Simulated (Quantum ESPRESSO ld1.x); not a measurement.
Input file for ld1.x (Quantum ESPRESSO 7.5):

```
 &input
    zed=94.0,
    iswitch=1,
    rel=1,
    lsd=1,
    dft='PW',
    config='[Ar] 3d10 4s2 4p1',
    verbosity='high',
    prefix='ld1',
    max_out_wfc=37,
    file_charge='ld1.rho',
 /
```

Command: `OMP_NUM_THREADS=1 ld1.x < ld1.in > ld1.out`

It prints:

```
     Program LD1 v.7.5 starts

     --------------------------- All-electron run ----------------------------

     scalar relativistic calculation

     atomic number is 94.00
     dft =PW   lsd =1 sic =0 latt =0  beta=0.20 tr2=1.0E-14
     Exchange-correlation= PW
                           (   1   4   0   0   0   0   0)
     mesh =2145 r(mesh) = 100.35413 a.u. xmin = -8.00 dx = 0.00800
     1 Ry =  13.60569312 eV, c = 137.03599908

     n l     nl                  e(Ry)          e(Ha)          e(eV)
     1 0     1S 1( 1.00)   -9281.045878243   -4640.522939122-126275.0620798
     2 0     2S 1( 1.00)   -1980.714612656    -990.357306328 -26948.9951840
     2 1     2P 1( 3.00)   -1682.754692635    -841.377346317 -22895.0439493
     3 0     3S 1( 1.00)    -702.060426217    -351.030213108  -9552.0187129
     3 1     3P 1( 3.00)    -618.786616929    -309.393308464  -8419.0208186
     3 2     3D 1( 5.00)    -552.520942787    -276.260471393  -7517.4303916
     4 0     4S 1( 1.00)    -347.052644143    -173.526322071  -4721.8917737
     4 1     4P 1( 1.00)    -315.609040973    -157.804520486  -4294.0797583
     1 0     1S 2( 1.00)   -9280.920075504   -4640.460037752-126273.3504463
     2 0     2S 2( 1.00)   -1980.636907426    -990.318453713 -26947.9379505
     2 1     2P 2( 3.00)   -1682.652044234    -841.326022117 -22893.6473466
     3 0     3S 2( 1.00)    -701.942971056    -350.971485528  -9550.4206540
     3 1     3P 2( 3.00)    -618.653862102    -309.326931051  -8417.2145971
     3 2     3D 2( 5.00)    -552.402467500    -276.201233750  -7515.8184532
     4 0     4S 2( 1.00)    -346.484561721    -173.242280861  -4714.1626186
     4 1     4P 2( 0.00)    -315.029151873    -157.514575937  -4286.1899652

     final scf error:  6.7E-16 reached in  20 iterations

     Etot =  -52230.241259 Ry,  -26115.120630 Ha, -710628.634315 eV
     Total magnetization:    1.00 Bohr mag.

     Ekin =   63270.587380 Ry,   31635.293690 Ha,  860840.195604 eV
     Encl = -123031.825094 Ry,  -61515.912547 Ha,-1673933.256593 eV
     Eh   =    8172.131132 Ry,    4086.065566 Ha,  111187.508346 eV
     Exc  =    -641.134677 Ry,    -320.567339 Ha,   -8723.081672 eV

     normalization and overlap integrals

     s(1S/1S) =  1.000000  <r> =   0.0132  <r2> =    0.0002  r(max) =   0.0078
     s(1S/2S) = -0.057327
     s(1S/3S) = -0.025428
     s(1S/4S) = -0.014564
     s(2S/2S) =  1.000000  <r> =   0.0553  <r2> =    0.0036  r(max) =   0.0467
     s(2S/3S) = -0.016847
     s(2S/4S) = -0.009121
     s(2P/2P) =  1.000000  <r> =   0.0519  <r2> =    0.0033  r(max) =   0.0401
     s(2P/3P) = -0.012651
     s(2P/4P) = -0.006713
     s(3S/3S) =  1.000000  <r> =   0.1407  <r2> =    0.0227  r(max) =   0.1312
     s(3S/4S) = -0.006900
     s(3P/3P) =  1.000000  <r> =   0.1445  <r2> =    0.0242  r(max) =   0.1344
     s(3P/4P) = -0.005838
     s(3D/3D) =  1.000000  <r> =   0.1307  <r2> =    0.0198  r(max) =   0.1091
     s(4S/4S) =  1.000000  <r> =   0.2771  <r2> =    0.0864  r(max) =   0.2760
     s(4P/4P) =  1.000000  <r> =   0.2894  <r2> =    0.0949  r(max) =   0.2896
     s(1S/1S) =  1.000000  <r> =   0.0132  <r2> =    0.0002  r(max) =   0.0078
     s(1S/2S) = -0.057326
     s(1S/3S) = -0.025429
     s(1S/4S) = -0.014573
     s(2S/2S) =  1.000000  <r> =   0.0553  <r2> =    0.0036  r(max) =   0.0467
     s(2S/3S) = -0.016848
     s(2S/4S) = -0.009127
     s(2P/2P) =  1.000000  <r> =   0.0519  <r2> =    0.0033  r(max) =   0.0401
     s(2P/3P) = -0.012653
     s(2P/4P) = -0.006714
     s(3S/3S) =  1.000000  <r> =   0.1407  <r2> =    0.0226  r(max) =   0.1312
     s(3S/4S) = -0.006904
     s(3P/3P) =  1.000000  <r> =   0.1444  <r2> =    0.0242  r(max) =   0.1344
     s(3P/4P) = -0.005841
     s(3D/3D) =  1.000000  <r> =   0.1307  <r2> =    0.0198  r(max) =   0.1091
     s(4S/4S) =  1.000000  <r> =   0.2770  <r2> =    0.0864  r(max) =   0.2760
     s(4P/4P) =  1.000000  <r> =   0.2893  <r2> =    0.0949  r(max) =   0.2896

     ------------------------ End of All-electron run ------------------------
```

Run on one thread of a shared host, so times are rough (Intel(R) Xeon(R) Processor @ 2.60GHz): 0.74 s of CPU time, 0.77 s wall, 20 iterations on 2145 mesh points.
